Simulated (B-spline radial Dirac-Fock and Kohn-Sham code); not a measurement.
## Neutral dubnium: differential elastic cross section for electrons at 500 eV

Calculated with a radial finite-basis atomic code, using relativistic (Dirac) partial waves in the static field of the Dirac-Fock atom with Furness-McCarthy exchange, without polarisation or absorption potentials.

The run's input, task.json:

```json
{"items": [{
  "Z": 105,
  "q": 0,
  "cfg": [[1, 0, 2], [2, 0, 2], [2, 1, 6], [3, 0, 2], [3, 1, 6], [3, 2, 10], [4, 0, 2], [4, 1, 6], [4, 2, 10], [4, 3, 14], [5, 0, 2], [5, 1, 6], [5, 2, 10], [5, 3, 14], [6, 0, 2], [6, 1, 6], [6, 2, 3], [7, 0, 2]],
  "A": 268,
  "rrms": 5.9599,
  "do": "elastic",
  "energies": [[500, 0]],
  "theta": [0, 1, 2, 3, 5, 7, 10, 15, 20, 25, 30, 40, 50, 60, 70, 80, 90, 100, 110, 120, 130, 140, 150, 160, 170, 180]
}]}
```

Run with: `python xray2_run.py task.json out`

```
θ (°)  dσ/dΩ (a₀²/sr)  Sherman function
    0             158             0.000
    1             155             0.000
    2             144            -0.001
    3             129            -0.001
    5            91.2            -0.003
    7            56.9            -0.005
   10            24.4            -0.009
   15            6.53            -0.007
   20            3.69             0.034
   25            3.19             0.067
   30            2.44             0.086
   40           0.451             0.110
   50           0.213            -0.290
   60           0.972            -0.015
   70           0.779             0.075
   80           0.110             0.274
   90           0.122            -0.517
  100           0.432            -0.264
  110           0.289            -0.286
  120          0.0298            -0.436
  130           0.125             0.282
  140           0.204             0.189
  150          0.0258             0.371
  160           0.192            -0.103
  170           0.954            -0.024
  180            1.43             0.000
```

**Question.** What integrated cross sections go with this distribution?

**Answer.** The total elastic cross section is 14.5 a₀², the first transport cross section 3.68 a₀² and the second, weighted with (3/2) sin²θ, 5.09 a₀². The mean deflection is ⟨1 − cos θ⟩ = 0.254, and 9.9 % of the collisions scatter beyond 90°.

On this grid of angles the cross section has minima near 50°, 80°, 120°, 150°, from interference among the few low partial waves with large phase shifts.

Phase shifts modulo π (rad) for κ = −1 to −5: 1.348, -1.205, -0.485, 0.002, 0.350.
